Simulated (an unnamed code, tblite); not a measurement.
Cost and result up the ladder for NbS(OMe)3 (C3H9NbO3S) (17 atoms). The state is a singlet with charge 0. Geometry: PBE-D4/def2-SVP.

```xyz
17

Nb    0.0950   -0.0357    0.0051
S     2.1369   -0.7907    0.1133
O    -0.7179   -0.7744   -1.5316
C    -0.6080   -1.6070   -2.6569
H     0.4123   -2.0453   -2.7298
H    -0.8136   -1.0274   -3.5833
H    -1.3473   -2.4354   -2.5944
O     0.1770    1.8478   -0.1132
C     0.9679    3.0066   -0.1690
H     2.0496    2.7540   -0.1025
H     0.7089    3.6875    0.6713
H     0.7871    3.5485   -1.1231
O    -0.8088   -0.5754    1.5735
C    -0.7649   -1.2495    2.8043
H     0.2365   -1.7045    2.9737
H    -1.5306   -2.0556    2.8268
H    -0.9800   -0.5433    3.6360
```

The unnamed code on 2 threads of AMD EPYC 7R13 on a shared host and a share (18 GiB) of an NVIDIA H100 80GB HBM3; xTB runs through tblite. Times are rough, summed over both states, and most runs start from the orbitals of an earlier one. PBE0-D4/def2-TZVP serves as the yardstick here, not as an exact answer. The other state is a triplet.

In the def2 sets Nb takes a core potential; there is no spin–orbit coupling. The xTB rows come from tblite.

xTB has no spin-polarisation term.

```
                          level  functions  wall time  vertical triplet (eV)  difference from PBE0-D4/def2-TZVP (eV)
                       GFN2-xTB         51          -                   3.36                                   -0.11
                       GFN1-xTB         60          -                   2.70                                   -0.77
               PBE-D4/def2-TZVP        317       11 s                   3.78                                    0.31
            r2SCAN-D4/def2-TZVP        317       19 s                   3.70                                    0.22
PBE0-D4/def2-TZVP (with forces)        317       20 s                   3.48                                    0.00
```
